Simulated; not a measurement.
`[BH2][AlH][CH3]` + `CCCCCC(C)(C)C` → `[BH2][Al]([CH3])[CH2]C` + `CCCC(C)(C)C`  (formal exchange of groups at the Al–H bond)

Computed with an electronic-structure code on PBE0-D4/def2-TZVP structures; ΔE is electronic, products minus reactants. CBS: MP2 limit from def2 TZ/QZ plus the TZ coupled-cluster correction, frozen cores. Functionals use def2-TZVPP. B3LYP here is the variant with VWN-RPA as its local correlation; programs differ in this. One conformer a species, not always the lowest.

```
    level  ΔE (kJ/mol)
r2SCAN-D4        -31.2
    B3LYP        -36.0
```

(1) What does CCSD(T)/CBS give? (Estimate.)

Largest T1 diagnostic among the species: 0.010.

## Answers

(1) Computed: -26.9 kJ/mol. The listed levels differ from it by -4.3, -9.1 kJ/mol.

From PBE to PBE0 (25 % exact exchange), in def2-TZVPP and without D4, ΔE moves by +3.1 kJ/mol. The D4 term adds +6.3 kJ/mol with B3LYP and +3.9 kJ/mol with PBE0; it sums over pairs of atoms, weighted by their polarisabilities, and B3LYP, whose exchange is more repulsive, gets the larger term.

CCSD(T)/CBS has its own doubt, a few kJ/mol and more with outer-core shells, so smaller differences from it don't rank the levels.

Wall times of runs on species here: CCSD(T)/def2-TZVPP single point (4 runs), 32 s to 16 min each. They ran on 2 to 4 threads of AMD EPYC 7R13 or Arm Neoverse V1 (where recorded), plus one NVIDIA H100 GPU for 2 of the runs. Some shared hosts and GPUs; development build.
